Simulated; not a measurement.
Reactions of C$_{2}$H$_{8}$S$_{2}$Si, SMILES `C[Si](C)(S)S`.

Computed with an electronic-structure code on PBE0-D4/def2-TZVP structures; ΔE is electronic, products minus reactants. CBS: MP2 limit from def2 TZ/QZ plus the TZ coupled-cluster correction, frozen cores. This one scheme is used for every species, atoms too. No spin–orbit coupling; open shells (•) take unrestricted orbitals. Spin–orbit coupling would lower the free atoms: a little for C, S, Si. Elements past krypton have def2 core potentials. For In, Sb outer-core shells are correlated without core-valence functions, so the limit isn't a true one: a few kJ/mol of doubt a bond, and 10 to 20 or more in all where bonds break to atoms. Each species was taken in one conformer, which may not be the lowest.

| reaction | MP2/CBS(def2) (eV) | CCSD(T)/CBS(def2) (eV) |
| --- | --- | --- |
| `C[Si](C)(S)S` + NH₃ → `C[Si](C)(N)S` + H₂S | 0.14 | 0.09 |
| `C[Si](C)(S)S` → CH₃SH + `C[Si]S` | 3.31 | 3.07 |
| `C[Si](C)(S)S` + `O[Si]Cl` → `CO[Si]Cl` + `C[SiH](S)S` | 1.11 | 1.03 |
| `C[Si](C)(S)S` + H–F → `C[Si](F)(S)S` + CH₄ | -1.45 | -1.48 |
| `C[Si](C)(S)S` + `[NH2][In]([NH2])[OH]` → `C[O][In]([NH2])[NH2]` + `C[SiH](S)S` | 1.25 | 1.15 |
| `C[Si](C)(S)S` + H–F → `C[Si](C)(F)S` + H₂S | -0.70 | -0.79 |
| `C[Si](C)(S)S` → `CC` + `S[Si]S` | 2.12 | 1.92 |
| `C[Si](C)(S)S` → `[CH2]` (triplet) + `C[SiH](S)S` | 5.18 | 5.01 |
| `C[Si](C)(S)S` → 2 C• + 8 H• + 2 S• + Si• | 48.27 | 47.89 |
| `C[Si](C)(S)S` + `[CH3][SbH][SH]` → `C[S][SbH][CH3]` + `C[SiH](S)S` | 0.62 | 0.62 |

Largest T1 diagnostic: 0.015, for `S[Si]S`.

Wall times of runs on species here (2 to 14 atoms): PBE0-D4/def2-TZVP relaxation (20 runs), 0.6 s to 2.1 min each; PBE0-D4/def2-TZVP vibrational analysis (17 runs), 1.2 s to 7.2 min each. They ran on 2 to 4 threads of various AMD EPYC, Arm Neoverse and Intel Xeon processors (where recorded). Some hosts were shared with other jobs. The program was a development build.
